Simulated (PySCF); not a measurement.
PySCF input for BH5O2Si, SMILES OB(O)[SiH3], PBE/def2-TZVP. Geometry optimised at PBE0-D3(BJ)/def2-SVP. Other conformers were not sampled.

```python
import numpy as np
from pyscf import gto, scf, dft, lo
from pyscf.data import radii
from pyscf.prop.polarizability import rks as pol

mol = gto.M(
    atom='''
    B    -0.47600446    0.13839857   -0.27920712
    O    -1.48638797   -0.77320581   -0.31663236
    H    -2.25805547   -0.51057316   -0.83311616
    O    -0.51835159    1.34643185   -0.90561711
    H    -1.32793969    1.52579129   -1.39913503
    Si    1.21410452   -0.34659206    0.74308542
    H     1.87034592    0.86549715    1.32686364
    H     2.20567803   -0.99546981   -0.17591022
    H     0.93044656   -1.31075776    1.85213341
    ''',
    basis='def2-TZVP',
    charge=0,
    spin=0,
    max_memory=1600,
    verbose=4,
)
mf = dft.RKS(mol, xc='pbe').density_fit(auxbasis='def2-universal-jkfit')
mf.grids.level = 3
mf.conv_tol = 1e-10
mf.max_cycle = 100
mf.kernel()
mf.analyze()

# [left out here: the lines that compute and print the populations, bond orders and multipoles]
```

Log of the run:

```
PySCF version 2.14.0

[INPUT] verbose = 4
[INPUT] num. atoms = 9
[INPUT] num. electrons = 40
[INPUT] charge = 0
[INPUT] spin (= nelec alpha-beta = 2S) = 0
[INPUT] symmetry False subgroup None
[INPUT] Mole.unit = angstrom
[INPUT] Symbol           X                Y                Z      unit          X                Y                Z       unit  Magmom
[INPUT]  1 B     -0.476004460000   0.138398570000  -0.279207120000 AA   -0.899518063471   0.261535393331  -0.527624988829 Bohr   0.0
[INPUT]  2 O     -1.486387970000  -0.773205810000  -0.316632360000 AA   -2.808866178148  -1.461147218822  -0.598348442575 Bohr   0.0
[INPUT]  3 H     -2.258055470000  -0.510573160000  -0.833116160000 AA   -4.267106412376  -0.964843438954  -1.574361372349 Bohr   0.0
[INPUT]  4 O     -0.518351590000   1.346431850000  -0.905617110000 AA   -0.979542541333   2.544387441891  -1.711368311620 Bohr   0.0
[INPUT]  5 H     -1.327939690000   1.525791290000  -1.399135030000 AA   -2.509442324040   2.883327661347  -2.643982017985 Bohr   0.0
[INPUT]  6 Si     1.214104520000  -0.346592060000   0.743085420000 AA    2.294325029397  -0.654964070349   1.404227930957 Bohr   0.0
[INPUT]  7 H      1.870345920000   0.865497150000   1.326863640000 AA    3.534441546998   1.635552575092   2.507408884243 Bohr   0.0
[INPUT]  8 H      2.205678030000  -0.995469810000  -0.175910220000 AA    4.168127395670  -1.881165306173  -0.332422138312 Bohr   0.0
[INPUT]  9 H      0.930446560000  -1.310757760000   1.852133410000 AA    1.758289171944  -2.476973182048   3.500024891057 Bohr   0.0

nuclear repulsion = 148.573033751841
number of shells = 66
number of NR pGTOs = 241
number of NR cGTOs = 160
basis = def2-TZVP
ecp = {}


[settings echo left out]
init E= -467.760484758865
  HOMO = -0.327915910615495  LUMO = -0.100360568506929  gap/eV = 6.19210
cycle= 1 E= -467.42830861497  delta_E= 0.332  |g|= 1.02  |ddm|= 2.24
  HOMO = -0.114766384222242  LUMO = 0.00610639172618229  gap/eV = 3.28912
cycle= 2 E= -466.881265062705  delta_E= 0.547  |g|= 1.97  |ddm|= 2.13
  HOMO = -0.253444985353366  LUMO = -0.0340298678691877  gap/eV = 5.97059
cycle= 3 E= -467.609145974691  delta_E= -0.728  |g|= 0.111  |ddm|= 1.63
  HOMO = -0.270240715449892  LUMO = -0.0424433746160834  gap/eV = 6.19868
cycle= 4 E= -467.611411973612  delta_E= -0.00227  |g|= 0.0525  |ddm|= 0.116
  HOMO = -0.261695703451703  LUMO = -0.035817005637956  gap/eV = 6.14647
cycle= 5 E= -467.612113656306  delta_E= -0.000702  |g|= 0.0121  |ddm|= 0.0628
  HOMO = -0.262733821152325  LUMO = -0.0370117824980157  gap/eV = 6.14221
cycle= 6 E= -467.612160155852  delta_E= -4.65e-05  |g|= 0.00247  |ddm|= 0.0141
  HOMO = -0.262616202885596  LUMO = -0.036877278541184  gap/eV = 6.14267
cycle= 7 E= -467.612161447278  delta_E= -1.29e-06  |g|= 0.00124  |ddm|= 0.00229
  HOMO = -0.262591242425786  LUMO = -0.0368724150293312  gap/eV = 6.14212
cycle= 8 E= -467.612161662361  delta_E= -2.15e-07  |g|= 0.00061  |ddm|= 0.00088
  HOMO = -0.262597925773055  LUMO = -0.0368872974622716  gap/eV = 6.14190
cycle= 9 E= -467.612161730379  delta_E= -6.8e-08  |g|= 7.24e-05  |ddm|= 0.000366
  HOMO = -0.262609974292061  LUMO = -0.036893405930998  gap/eV = 6.14206
cycle= 10 E= -467.612161731792  delta_E= -1.41e-09  |g|= 1.37e-05  |ddm|= 9.53e-05
  HOMO = -0.262607625308731  LUMO = -0.036891881999845  gap/eV = 6.14204
cycle= 11 E= -467.612161731856  delta_E= -6.41e-11  |g|= 2.22e-06  |ddm|= 1.72e-05
  HOMO = -0.262607457103526  LUMO = -0.0368917819167336  gap/eV = 6.14204
Extra cycle  E= -467.612161731858  delta_E= -1.82e-12  |g|= 2.3e-06  |ddm|= 4.16e-06
converged SCF energy = -467.612161731858
**** SCF Summaries ****
Total Energy =                        -467.612161731857555
Nuclear Repulsion Energy =             148.573033751841280
One-electron Energy =                 -940.397801744604749
Two-electron Energy =                  324.212606260905943
Two-electron Coulomb Energy =          367.917523082476634
DFT Exchange-Correlation Energy =      -43.704916821570691
HOMO-LUMO gap [eV] =                     6.142036368272737
**** MO energy ****
MO #1   energy= -65.3759434189469  occ= 2
MO #2   energy= -18.7783614104235  occ= 2
MO #3   energy= -18.7782990466901  occ= 2
MO #4   energy= -6.54618312355218  occ= 2
MO #5   energy= -5.02604821054464  occ= 2
MO #6   energy= -3.4359425726034   occ= 2
MO #7   energy= -3.43591031030577  occ= 2
MO #8   energy= -3.43492616213995  occ= 2
MO #9   energy= -0.969697295699703 occ= 2
MO #10  energy= -0.936118310018662 occ= 2
MO #11  energy= -0.540972826929098 occ= 2
MO #12  energy= -0.510463280031606 occ= 2
MO #13  energy= -0.46240365064034  occ= 2
MO #14  energy= -0.391641559703004 occ= 2
MO #15  energy= -0.359156393418732 occ= 2
MO #16  energy= -0.310664808511667 occ= 2
MO #17  energy= -0.29573249733668  occ= 2
MO #18  energy= -0.293650068097115 occ= 2
MO #19  energy= -0.292334886343871 occ= 2
MO #20  energy= -0.262607457103526 occ= 2
MO #21  energy= -0.0368917819167336 occ= 0
MO #22  energy= -0.0272288892084958 occ= 0
[...]
MO #148 energy= 6.34366062405415   occ= 0
MO #149 energy= 6.48954050626797   occ= 0
MO #150 energy= 6.51140883341381   occ= 0
MO #151 energy= 6.57159747908423   occ= 0
MO #152 energy= 6.58909714486993   occ= 0
MO #153 energy= 6.6899559083936    occ= 0
MO #154 energy= 6.7600002222625    occ= 0
MO #155 energy= 7.02951871695657   occ= 0
MO #156 energy= 7.07899220484737   occ= 0
MO #157 energy= 10.8419953467734   occ= 0
MO #158 energy= 15.0231388001008   occ= 0
MO #159 energy= 43.0584359281186   occ= 0
MO #160 energy= 43.1292041317152   occ= 0
 ** Mulliken pop on meta-lowdin orthogonal AOs  **
 ** Mulliken pop  **
pop of  0 B 1s            1.99957
pop of  0 B 2s            0.76149
pop of  0 B 3s            0.00513
pop of  0 B 4s            0.00063
pop of  0 B 5s            0.00104
pop of  0 B 2px           0.74888
pop of  0 B 2py           0.59339
pop of  0 B 2pz           0.58956
pop of  0 B 3px           0.00736
pop of  0 B 3py           0.01469
pop of  0 B 3pz           0.00422
pop of  0 B 4px           0.00163
pop of  0 B 4py           0.00247
pop of  0 B 4pz           0.00091
pop of  0 B 3dxy          0.00240
pop of  0 B 3dyz          0.00234
pop of  0 B 3dz^2         0.00163
pop of  0 B 3dxz          0.00341
pop of  0 B 3dx2-y2       0.00356
pop of  0 B 4dxy          0.00062
pop of  0 B 4dyz          0.00028
pop of  0 B 4dz^2         0.00025
pop of  0 B 4dxz          0.00016
pop of  0 B 4dx2-y2       0.00059
pop of  0 B 4f-3          0.00042
pop of  0 B 4f-2          0.00044
pop of  0 B 4f-1          0.00034
pop of  0 B 4f+0          0.00062
pop of  0 B 4f+1          0.00050
pop of  0 B 4f+2          0.00071
pop of  0 B 4f+3          0.00027
pop of  1 O 1s            1.99993
pop of  1 O 2s            1.57500
pop of  1 O 3s            0.00328
pop of  1 O 4s            0.00099
pop of  1 O 5s            0.00005
pop of  1 O 2px           1.43943
pop of  1 O 2py           1.75694
pop of  1 O 2pz           1.68036
pop of  1 O 3px           0.00524
pop of  1 O 3py           0.00352
pop of  1 O 3pz           0.00282
pop of  1 O 4px           0.00014
pop of  1 O 4py           0.00034
pop of  1 O 4pz           0.00022
pop of  1 O 3dxy          0.00315
pop of  1 O 3dyz          0.00246
pop of  1 O 3dz^2         0.00173
pop of  1 O 3dxz          0.00186
pop of  1 O 3dx2-y2       0.00128
pop of  1 O 4dxy          0.00026
pop of  1 O 4dyz          0.00019
pop of  1 O 4dz^2         0.00017
pop of  1 O 4dxz          0.00012
pop of  1 O 4dx2-y2       0.00009
pop of  1 O 4f-3          0.00031
pop of  1 O 4f-2          0.00015
pop of  1 O 4f-1          0.00006
pop of  1 O 4f+0          0.00016
pop of  1 O 4f+1          0.00023
pop of  1 O 4f+2          0.00020
pop of  1 O 4f+3          0.00018
pop of  2 H 1s            0.65160
pop of  2 H 2s            0.00728
pop of  2 H 3s            0.00619
pop of  2 H 2px           0.00082
pop of  2 H 2py           0.00133
pop of  2 H 2pz           0.00130
pop of  3 O 1s            1.99993
pop of  3 O 2s            1.57493
pop of  3 O 3s            0.00328
pop of  3 O 4s            0.00099
pop of  3 O 5s            0.00005
pop of  3 O 2px           1.58066
pop of  3 O 2py           1.67049
pop of  3 O 2pz           1.62590
pop of  3 O 3px           0.00431
pop of  3 O 3py           0.00405
pop of  3 O 3pz           0.00322
pop of  3 O 4px           0.00034
pop of  3 O 4py           0.00022
pop of  3 O 4pz           0.00014
pop of  3 O 3dxy          0.00143
pop of  3 O 3dyz          0.00209
pop of  3 O 3dz^2         0.00099
pop of  3 O 3dxz          0.00248
pop of  3 O 3dx2-y2       0.00348
pop of  3 O 4dxy          0.00013
pop of  3 O 4dyz          0.00024
pop of  3 O 4dz^2         0.00011
pop of  3 O 4dxz          0.00016
pop of  3 O 4dx2-y2       0.00020
pop of  3 O 4f-3          0.00016
pop of  3 O 4f-2          0.00016
pop of  3 O 4f-1          0.00011
pop of  3 O 4f+0          0.00015
pop of  3 O 4f+1          0.00008
pop of  3 O 4f+2          0.00056
pop of  3 O 4f+3          0.00007
pop of  4 H 1s            0.65159
pop of  4 H 2s            0.00728
pop of  4 H 3s            0.00619
pop of  4 H 2px           0.00100
pop of  4 H 2py           0.00121
pop of  4 H 2pz           0.00123
pop of  5 Si 1s           1.99998
pop of  5 Si 2s           1.99954
pop of  5 Si 3s           1.10768
pop of  5 Si 4s           0.00350
pop of  5 Si 5s           0.00025
pop of  5 Si 2px          1.99978
pop of  5 Si 2py          1.99978
pop of  5 Si 2pz          1.99978
pop of  5 Si 3px          0.87765
pop of  5 Si 3py          0.85545
pop of  5 Si 3pz          0.86040
pop of  5 Si 4px          0.00706
pop of  5 Si 4py          0.00826
pop of  5 Si 4pz          0.00725
pop of  5 Si 5px          0.00066
pop of  5 Si 5py          0.00037
pop of  5 Si 5pz          0.00046
pop of  5 Si 6px          0.00007
pop of  5 Si 6py          0.00007
pop of  5 Si 6pz          0.00007
pop of  5 Si 3dxy         0.00364
pop of  5 Si 3dyz         0.00576
pop of  5 Si 3dz^2        0.00110
pop of  5 Si 3dxz         0.00466
pop of  5 Si 3dx2-y2      0.00319
pop of  5 Si 4dxy         0.00155
pop of  5 Si 4dyz         0.00199
pop of  5 Si 4dz^2        0.00044
pop of  5 Si 4dxz         0.00138
pop of  5 Si 4dx2-y2      0.00093
pop of  5 Si 4f-3         0.00009
pop of  5 Si 4f-2         0.00081
pop of  5 Si 4f-1         0.00028
pop of  5 Si 4f+0         0.00006
pop of  5 Si 4f+1         0.00012
pop of  5 Si 4f+2         0.00073
pop of  5 Si 4f+3         0.00027
pop of  6 H 1s            1.06033
pop of  6 H 2s            0.00286
pop of  6 H 3s            0.00045
pop of  6 H 2px           0.00056
pop of  6 H 2py           0.00193
pop of  6 H 2pz           0.00045
pop of  7 H 1s            1.05693
pop of  7 H 2s            0.00274
pop of  7 H 3s            0.00039
pop of  7 H 2px           0.00125
pop of  7 H 2py           0.00054
pop of  7 H 2pz           0.00104
pop of  8 H 1s            1.06067
pop of  8 H 2s            0.00287
pop of  8 H 3s            0.00045
pop of  8 H 2px           0.00012
pop of  8 H 2py           0.00122
pop of  8 H 2pz           0.00160
 [note: PySCF takes these on meta-Lowdin orbitals]
 ** Mulliken atomic charges  **
charge of    0B =      0.25048
charge of    1O =     -0.48086
charge of    2H =      0.33148
charge of    3O =     -0.48112
charge of    4H =      0.33150
charge of    5Si =      0.24493
charge of    6H =     -0.06658
charge of    7H =     -0.06288
charge of    8H =     -0.06694
Dipole moment(X, Y, Z, Debye): -2.76669,  0.78077, -1.72974
Mulliken charges [ 0.2643 -0.3473  0.2813 -0.3474  0.2813 -0.0572 -0.0248 -0.0252 -0.0251] spin [0. 0. 0. 0. 0. 0. 0. 0. 0.]
lowdin charges [-1.0316  0.2068  0.1917  0.2066  0.1916  0.2873 -0.0181 -0.0161 -0.0183] spin [0. 0. 0. 0. 0. 0. 0. 0. 0.]
meta_lowdin charges [ 0.2505 -0.4809  0.3315 -0.4811  0.3315  0.2449 -0.0666 -0.0629 -0.0669] spin [0. 0. 0. 0. 0. 0. 0. 0. 0.]
IAO charges [ 0.2605 -0.5157  0.3484 -0.516   0.3484  0.3545 -0.0946 -0.0905 -0.095 ] spin [0. 0. 0. 0. 0. 0. 0. 0. 0.]
bond order B1-O2: Mayer 1.391, Wiberg (Lowdin) 2.037
bond order B1-H3: Mayer 0.032, Wiberg (Lowdin) 0.156
bond order O2-H3: Mayer 0.875, Wiberg (Lowdin) 0.945
bond order B1-O4: Mayer 1.391, Wiberg (Lowdin) 2.036
bond order O2-O4: Mayer 0.009, Wiberg (Lowdin) 0.120
bond order B1-H5: Mayer 0.032, Wiberg (Lowdin) 0.156
bond order O4-H5: Mayer 0.875, Wiberg (Lowdin) 0.945
bond order B1-Si6: Mayer 0.903, Wiberg (Lowdin) 1.117
bond order O2-Si6: Mayer -0.004, Wiberg (Lowdin) 0.104
bond order O4-Si6: Mayer -0.004, Wiberg (Lowdin) 0.105
bond order Si6-H7: Mayer 0.947, Wiberg (Lowdin) 0.936
bond order Si6-H8: Mayer 0.943, Wiberg (Lowdin) 0.930
bond order Si6-H9: Mayer 0.948, Wiberg (Lowdin) 0.937
dipole / D [-2.7667  0.7808 -1.7297] traceless quadrupole (Buckingham) / D A [[ 5.3051 -4.1829  6.0917]
 [-4.1829 -5.8065 -0.5389]
 [ 6.0917 -0.5389  0.5015]]
ESP charges [ 0.4879 -0.6067  0.395  -0.6049  0.3937  0.0594 -0.0402 -0.0427 -0.0415]
Isotropic polarizability 53.9906526359
Polarizability anisotropy 10.0668013078
 [note: PySCF takes this from the diagonal elements only; the tensor has large off-diagonal elements in this frame, so the true anisotropy is much larger]
```

The run converged.

Cost: roughly 40 core-seconds.
